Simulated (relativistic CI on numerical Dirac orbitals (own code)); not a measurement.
# Energy levels of Cm28+

These numbers are calculated, not measured: Dirac-Coulomb-Breit CI, KLI orbitals optimised for each configuration, QED by a radiative potential, unscaled Slater integrals (own radial code, finite nucleus).

Configuration list (outside the closed core [Kr] 4d10): 4f14.5s2.5p6, 4f14.5s2.5p5.5d, 4f14.5s.5p6.5d, 4f14.5s2.5p5.5f, 4f14.5s2.5p5.5g, 4f14.5s.5p6.5f, 4f14.5s2.5p5.6s, 4f14.5s.5p6.5g, 4f14.5s2.5p5.6p, 4f13.5s2.5p6.5d, 4f14.5s.5p6.6s, 4f14.5s2.5p5.6d, 4f14.5s.5p6.6p, 4f14.5s2.5p5.6f, 4f14.5s2.5p5.7s, 4f14.5p6.5d.5f, 4f14.5p6.5d2, 4f14.5p5.5d3, 4f14.5p5.5d2.5f, 4f14.5p5.5d2.5g, 4f14.5p5.5d2.6s, 4f14.5p6.5f2, 4f14.5p5.5d.5f2, 4f14.5p5.5f3, 4f14.5p5.5f2.5g, 4f14.5p5.5f2.6s, 4f14.5p6.5g2, 4f14.5p5.5d.5g2, 4f14.5p5.5f.5g2, 4f14.5p5.5g3, 4f14.5p5.5g2.6s. Double excitations out of closed p, d and f shells are left out; levels of such configurations are missing from the list, as are those of other unlisted configurations, and high levels can miss mixing partners. These lack a partner that the ground configuration has and come out too high: 4f14.5s2.5p5.6p, 4f13.5s2.5p6.5d, 4f14.5s2.5p5.6d, 4f14.5s2.5p5.6f, 4f14.5s2.5p5.7s.

```
No.    Configuration  Term  J   E (eV)    %     Next component (%)
  1     4f14.5s2.5p6    1S  0    0.000  100                       
  2  4f14.5s2.5p5.5d   3P°  0  109.054  100                       
  3  4f14.5s2.5p5.5d   3P°  1  112.312   72                 27 3D°
  4  4f14.5s2.5p5.5d   3F°  3  114.181   57                 35 1F°
  5  4f14.5s2.5p5.5d   3D°  2  115.082   54                 19 3F°
  6  4f14.5s2.5p5.5d   3F°  4  126.978  100                       
  7  4f14.5s2.5p5.5d   1D°  2  128.745   48                 42 3P°
  8  4f14.5s2.5p5.5d   3D°  3  132.347   69                 30 1F°
  9  4f14.5s2.5p5.5d   1P°  1  144.295   48                 34 3D°
 10  4f14.5s2.5p5.5d   3F°  2  200.912   72                 22 1D°
 11  4f14.5s2.5p5.5d   1P°  1  214.059   51                 39 3D°
 12  4f14.5s2.5p5.5d   3P°  2  216.872   44                 38 3D°
 13  4f14.5s2.5p5.5d   3F°  3  218.351   42                 35 1F°
 14  4f14.5s2.5p5.5f    3D  1  266.309   76   24 4f14.5s.5p6.5d 3D
 15  4f14.5s2.5p5.5f    3D  2  270.358   63   19 4f14.5s.5p6.5d 3D
 16  4f14.5s2.5p5.5f    3G  4  275.154   57                  38 1G
 17  4f14.5s2.5p5.5f    3F  3  276.006   53                  33 3D
 18  4f14.5s2.5p5.5f    3G  5  277.023  100                       
 19  4f14.5s2.5p5.5f    1F  3  278.043   61                  19 3G
 20  4f14.5s2.5p5.5f    3F  4  281.424   68                  28 1G
 21  4f14.5s2.5p5.5f    1D  2  283.724   55                  39 3F
 22   4f14.5s.5p6.5d    3D  1  290.448   76  24 4f14.5s2.5p5.5f 3D
 23   4f14.5s.5p6.5d    3D  2  290.696   49                  29 1D
 24  4f14.5s2.5p5.6s   3P°  2  294.081  100                       
 25  4f14.5s2.5p5.6s   1P°  1  295.559   66                 34 3P°
 26   4f14.5s.5p6.5d    3D  3  301.555   90   4 4f14.5s2.5p5.5f 3F
 27   4f14.5s.5p6.5d    1D  2  305.857   70                  27 3D
 28  4f14.5s2.5p5.6p    3P  1  329.671   48                  34 3S
 29  4f14.5s2.5p5.6p    3D  2  330.480   51                  34 1D
 30  4f14.5s2.5p5.5f    3G  3  363.234   72                  19 1F
```

Energies count from the lowest computed level; ° marks odd parity.

The mean weight of the leading LS term, summed over parents, in these 30 levels is 67 %, and that of the leading jj configuration (from the same eigenvectors) 91 %, so jj coupling describes them better and the LS labels are nominal.

At this charge energies of transitions that change n are usually good to better than 1 %, and those within a shell (Δn = 0) to a few per cent.

LS names give the leading component of a level, which can be under half, so a name can repeat, a term be missing and a line seem to break the LS rules.

The calculation behind this needed 8.6 s of wall time on one thread of Intel Xeon Platinum 8375C (Ice Lake). The host was shared with other jobs.
